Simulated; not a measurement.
Spin states of [Cl2GeH]+, started from a rough xTB geometry. Each multiplicity (1, 3) was relaxed separately from this start (or a copy with other small noise):

```xyz
4

Cl    -0.9649    -1.7412     0.0034
Ge     0.1787     0.0159     0.0008
Cl    -0.9011     1.7373     0.0087
H      1.6874    -0.0120    -0.0128
```

Charge 1. Energies are electronic, without zero-point terms. Only these multiplicities were tried. The multiplicity alone is fixed; the spatial state is the one that the search reached.

**Question.** Give the order of the spin states from PBE0/def2-TZVP (unrestricted).

**Answer.** Singlet < triplet. The singlet lies lowest; the triplet follows 62.2 kcal/mol above it.

```json
[
 {"state": "singlet", "ΔE (kcal/mol)": "0.0", "<S²>": "0.00", "point group": "C2v", "bonding": "same bonds", "Hessian": "minimum"},
 {"state": "triplet", "ΔE (kcal/mol)": "62.2", "<S²>": "2.01", "point group": "Cs", "bonding": "same bonds", "Hessian": "minimum"}
]
```

- singlet: Bond lengths (Å): Cl1–Ge2 2.045, Ge2–Cl3 2.045, Ge2–H4 1.522; angles (°): Cl1–Ge2–Cl3 117.9, Cl1–Ge2–H4 121.0, Cl3–Ge2–H4 121.0.
- triplet: Bonds (Å): Cl1–Ge2 2.212, Ge2–Cl3 2.212, Ge2–H4 1.563; angles (°): Cl1–Ge2–Cl3 74.5, Cl1–Ge2–H4 110.3, Cl3–Ge2–H4 110.3.
